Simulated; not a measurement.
All-electron atom: I2+ in [Kr] 4d8 5s2 5p3 6s2 (not the ground configuration).

Method: Dirac Kohn-Sham, LDA (Slater exchange, Perdew-Wang correlation), spin-unpolarised, spherical densities, point nucleus; open shells fill j = l - 1/2 first; computed with a radial shooting solver on a logarithmic mesh with Libxc functionals.

Energy parts (eV):
| part | energy |
|---|---|
| total | -193394.500 |
| kinetic | 204975.412 |
| electron-nucleus | -467943.898 |
| Hartree | 74299.473 |
| exchange-correlation | -4725.486 |

Orbitals (lengths in bohr, moments of r in powers of bohr):
| orbital | occ. | eigenvalue (eV) | <1/r> |
|---|---|---|---|
| 1s1/2 | 2 | -32974.80 | 56.79 |
| 2s1/2 | 2 | -5137.829 | 13.25 |
| 2p1/2 | 2 | -4826.060 | 13.24 |
| 2p3/2 | 4 | -4527.753 | 12.21 |
| 3s1/2 | 2 | -1076.324 | 4.725 |
| 3p1/2 | 2 | -947.2862 | 4.640 |
| 3p3/2 | 4 | -891.0912 | 4.385 |
| 3d3/2 | 4 | -663.0750 | 4.243 |
| 3d5/2 | 6 | -651.2337 | 4.177 |
| 4s1/2 | 2 | -226.2580 | 1.927 |
| 4p1/2 | 2 | -180.6939 | 1.823 |
| 4p3/2 | 4 | -169.2519 | 1.741 |
| 4d3/2 | 4 | -95.1616 | 1.513 |
| 4d5/2 | 4 | -93.2778 | 1.494 |
| 5s1/2 | 2 | -48.5051 | 0.7721 |
| 5p1/2 | 2 | -36.0505 | 0.6870 |
| 5p3/2 | 1 | -34.2116 | 0.6605 |
| 5d3/2 | 0 | -17.3445 | 0.4824 |
| 5d5/2 | 0 | -17.1393 | 0.4773 |
| 6s1/2 | 2 | -15.0484 | 0.3381 |
| 6p1/2 | 0 | -11.6941 | 0.2971 |
| 6p3/2 | 0 | -11.3083 | 0.2894 |

The highest occupied level is 6s1/2 at -15.048 eV. The configuration is held as typed, so some empty levels lie below it. The density falls to 0.001 e/bohr^3 at r = 5.10 bohr. Summed over all electrons, <r^2> = 66.27 bohr^2, which gives a Langevin (diamagnetic) susceptibility term of -52.5 x 10^-6 cm^3/mol.

Timing: the calculation behind this needed 0.16 s (wall time) on one thread (processor not recorded).
